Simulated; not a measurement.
Reaction (substitution at a C–Zn bond): `C#[C][ZnH]` + `CCO` → `C#COCC` + `[ZnH2]`

Isolated molecules relaxed with PBE0-D4/def2-TZVP; ΔE leaves out vibrations. CCSD(T)/CBS adds triple-zeta CCSD(T) − MP2 to the extrapolated MP2 energy (def2 sets, frozen cores). Functionals use def2-TZVPP. Scalar relativity is left out up to krypton. One conformer a species, not always the lowest.

CCSD(T)/CBS gives +136.6 kJ/mol.

**Question.** Another level gave +119.2 kJ/mol. Which?
A. HF/def2-TZVPP
B. ωB97M-V/def2-TZVPP
C. PBE/def2-TZVPP
D. r2SCAN-D4/def2-TZVPP

**Answer.** D. r2SCAN-D4 119.2, HF/def2-TZVPP 130.0, ωB97M-V 124.2, PBE 113.5 kJ/mol.

Largest T1 diagnostic among the species: 0.016.

From PBE to PBE0 (25 % exact exchange), in def2-TZVPP and without D4, ΔE moves by +5.1 kJ/mol. In def2-TZVPP, CCSD(T) changes the Hartree–Fock value by +6.7 kJ/mol (the triples alone add −0.4 kJ/mol) and MP2 changes it by +11.4 kJ/mol.

CCSD(T)/CBS has its own doubt, a few kJ/mol, so smaller differences from it don't rank the levels.

Wall times of runs on species here: PBE0-D4/def2-TZVP vibrational analysis (2 runs), 9 to 63 s each. They ran on 2 threads (processor not recorded). Development build of the program.
